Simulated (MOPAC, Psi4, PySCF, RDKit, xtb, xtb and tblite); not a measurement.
Two geometries of SMILES CS[SiH2][SiH2]C(C)(C)C (C₅H₁₆SSi₂), singlet, relaxed at GFN2-xTB with one dihedral held; other torsions can differ between them too.

Structure A

```
24

C      4.1207    -1.2081    -0.3418
S      2.4222    -0.8256    -0.8492
Si     1.9229     0.6747     0.6206
Si    -0.2253     1.4709     0.3617
C     -1.2329     0.7061    -1.0839
C     -0.5259     0.9721    -2.4127
C     -1.3662    -0.8038    -0.8862
C     -2.6285     1.3299    -1.1262
H      4.7307    -0.3125    -0.4095
H      4.4912    -1.9651    -1.0249
H      4.1189    -1.5902     0.6745
H      2.9886     1.6737     0.4802
H      2.2020     0.0172     1.9025
H     -0.1788     2.9287     0.1707
H     -0.9727     1.2536     1.6098
H      0.4558     0.5021    -2.4296
H     -0.4029     2.0403    -2.5829
H     -1.1069     0.5632    -3.2392
H     -1.8554    -1.0325     0.0591
H     -0.3890    -1.2830    -0.8968
H     -1.9614    -1.2398    -1.6885
H     -2.5689     2.4057    -1.2787
H     -3.1644     1.1477    -0.1968
H     -3.2107     0.9032    -1.9429
```

Structure B

```
24

C      3.8650    -1.2841    -0.3386
S      2.2123    -0.6853    -0.8002
Si     1.8960     0.7706     0.7500
Si    -0.1895     1.6711     0.3577
C     -0.5696     2.9922     1.6980
C     -0.5731     2.3523     3.0859
C      0.4830     4.0999     1.6642
C     -1.9421     3.6073     1.4346
H      4.5720    -0.4608    -0.3697
H      4.1417    -2.0406    -1.0651
H      3.8301    -1.7172     0.6562
H      3.0611     1.6613     0.6627
H      2.1061     0.0301     2.0014
H     -1.2645     0.6677     0.4032
H     -0.2895     2.3266    -0.9556
H      0.4009     1.9267     3.3228
H     -1.3170     1.5603     3.1447
H     -0.8111     3.0945     3.8483
H      0.5098     4.5783     0.6873
H      1.4743     3.7041     1.8801
H      0.2564     4.8649     2.4072
H     -2.7187     2.8464     1.4637
H     -1.9709     4.0839     0.4574
H     -2.1776     4.3609     2.1862
```

Question: Which is lower in energy at the level Psi4 1.11 with B3LYP-D3(BJ)/def2-SVP // GFN2-xTB, and by how much?

Answer: A is lower, by 7.39 kJ/mol (dihedral S2–Si3–Si4–C5: 0° in A, 180° in B).

E(B) − E(A) in kJ/mol at the other levels, on the same two geometries: GFN2-xTB (xtb and tblite) -0.24; MMFF94 // GFN2-xTB (RDKit) -7.00; B3LYP/def2-SVP // GFN2-xTB (Psi4) 3.75; PBE/def2-SVP // GFN2-xTB (Psi4) 4.66; PBE-D3(BJ)/def2-SVP // GFN2-xTB (Psi4) 6.89; UFF // GFN2-xTB (RDKit) -4.91; PM3, restricted, heats of formation // GFN2-xTB (MOPAC) 0.97; PM7, restricted, heats of formation // GFN2-xTB (MOPAC) -0.53; GFN1-xTB // GFN2-xTB (xtb) 0.83; restricted B3LYP/6-31G*, spherical d, density fitting // GFN2-xTB (PySCF) 1.07; restricted LDA (SVWN5)/6-31G*, spherical d, density fitting // GFN2-xTB (PySCF) 6.26.
